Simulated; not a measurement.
B3+, configuration 1s1 2s1 (not the ground configuration). Method: scalar-relativistic Kohn-Sham, HCTH/407, spin-polarised, spherical densities, point nucleus; open shells are filled with parallel spins first; computed with a radial shooting solver on a logarithmic mesh with Libxc functionals.

Normalised radial functions P(r) = r R(r), r in bohr:

```
   r/bohr * 1s up, o 2s up (the largest magnitude, 1.64, reaches the edge; | marks zero, & curves that meet)
  0.02186                             | o    *
  0.02649                             |  o     *
  0.03209                             |  o      *
   0.0392                             |   o       *
   0.0475                             |   o         *
  0.05755                             |    o          *
  0.06973                             |    o            *
  0.08449                             |     o             *
   0.1032                             |      o               *
    0.125                             |      o                 *
   0.1515                             |      o                  *
   0.1836                             |      o                   *
   0.2242                             |     o                    *
   0.2717                             |    o                    *
   0.3292                             |  o                   *
   0.3989                             |o                  *
   0.4833                          o  |               *
   0.5903                      o      |          *
   0.7153                   o         |       *
   0.8667                o            |   *
     1.05              o              | *
    1.283              o              |*
    1.554                o            *
    1.883                   o         *
    2.282                       o     *
    2.765                          o  *
    3.377                            o*
    4.091                             &
```

1s up: eigenvalue -284.42 eV, 0 radial nodes, <r> = 0.302 bohr, 90 % of the charge inside 0.537 bohr. 2s up: eigenvalue -54.747 eV, 1 radial node at r = 0.412 bohr, <r> = 1.35 bohr, 90 % of the charge inside 2.04 bohr.

Timing: the calculation behind this took 0.05 s of wall time on one thread (processor not recorded).
